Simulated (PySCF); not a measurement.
Atom-mapped SMILES (the numbers label the heavy atoms): `[CH2:1]=[C:2]([F:3])[SiH2:4][N-:5][SiH3:6]` (H(Xn): hydrogen on atom n). Ha(C1) is cis to F3; Hb(C1) is trans to F3.

Geometry: GFN2-xTB; GIAO shifts from PySCF, gas phase, non-relativistic, averaged over equivalent atoms.

At B3LYP/pcSseg-0 (76 basis functions, 5.8 s wall time on 1 thread of an Arm Neoverse V1, shared host):
| atoms | δ (ppm) |
| --- | --- |
| C2 | 199.2 |
| C1 | 111.4 |
| F3 | -107.0 |
| Si4 | -103.9 |
| Si6 | -126.3 |
| N5 | 21.6 |
| H(Si4) | 5.93 |
| H(Si6) | 5.57 |
| Hb(C1) | 5.28 |
| Ha(C1) | 4.93 |

Scale: ¹³C (190.72 ppm), ²⁹Si (328.64 ppm), ¹H (33.34 ppm) against TMS; ¹⁹F (166.89 ppm) against CFCl3; NH3 for ¹⁵N (265.75 ppm) (reference shieldings calculated alike).

Predict the values at PBE0/pcSseg-1 on the same geometry.

Results:


```csv
atoms,δ at PBE0/pcSseg-1,change
C2,196.8,-2.4
C1,104.7,-6.7
F3,-108.1,-1.1
Si4,-77.9,+26.0
Si6,-87.6,+38.7
N5,14.6,-7.0
H(Si4),5.34,-0.59
H(Si6),5.31,-0.26
Hb(C1),5.25,-0.03
Ha(C1),5.04,+0.11
```

Chemical shifts δ = σref − σ; TMS for ¹³C (σ = 186.93 ppm), ²⁹Si (σ = 349.16 ppm), ¹H (σ = 31.72 ppm); CFCl3 for ¹⁹F (σ = 170.95 ppm); NH3 for ¹⁵N (σ = 267.73 ppm), all at this level.

The largest change is at Si6 (silicon bonded to N, 3 H). Cost: 151 basis functions, 15 s wall time on 1 thread of an Arm Neoverse V1, shared host.

Unscaled 19F shifts against computed CFCl3 carry errors that often reach 10 to 50 ppm. Experimental scales use liquid or dissolved standards, which lie at an offset from isolated NH3 (liquid NH3: subtract about 20 ppm).
